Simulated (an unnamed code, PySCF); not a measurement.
**Tl(CCH)3 in two programs**

Tl(CCH)3 (singlet), relaxed with PySCF 2.14.0, RKS PBE, Tl def2-SVP with ECP60, C def2-SVP, H def2-SVP; non-relativistic Hamiltonian with scalar-relativistic core potentials where named; density fitting; no spin-orbit coupling:

```xyz
10

Tl    0.0000    0.0000   -0.7723
C     2.1318    0.0000   -0.7718
C     3.3613    0.0000   -0.7708
H     4.4443    0.0000   -0.7693
C    -1.0659    1.8462   -0.7718
C    -1.6806    2.9110   -0.7708
H    -2.2221    3.8489   -0.7693
C    -1.0659   -1.8462   -0.7718
C    -1.6807   -2.9110   -0.7708
H    -2.2222   -3.8489   -0.7693
```

There the HOMO–LUMO gap is 3.94 eV. 

The same geometry by the unnamed code (PBE, PAW, a periodic box with 9 Å of vacuum):

```json
{"spin-orbit coupling": "without", "gap (eV)": "3.98", "largest force component (eV/Å)": "0.96"}
```

(1) What does the run with spin-orbit coupling give?

The spin-orbit runs use fully relativistic datasets of their own, so changes of a few hundredths of an eV needn't come from the coupling.

Answers

(1) gap (eV): 3.91, largest force component (eV/Å): 0.85. It took 38 s on 2 threads of Arm Neoverse V1, on a shared host, peak memory 3 GiB.
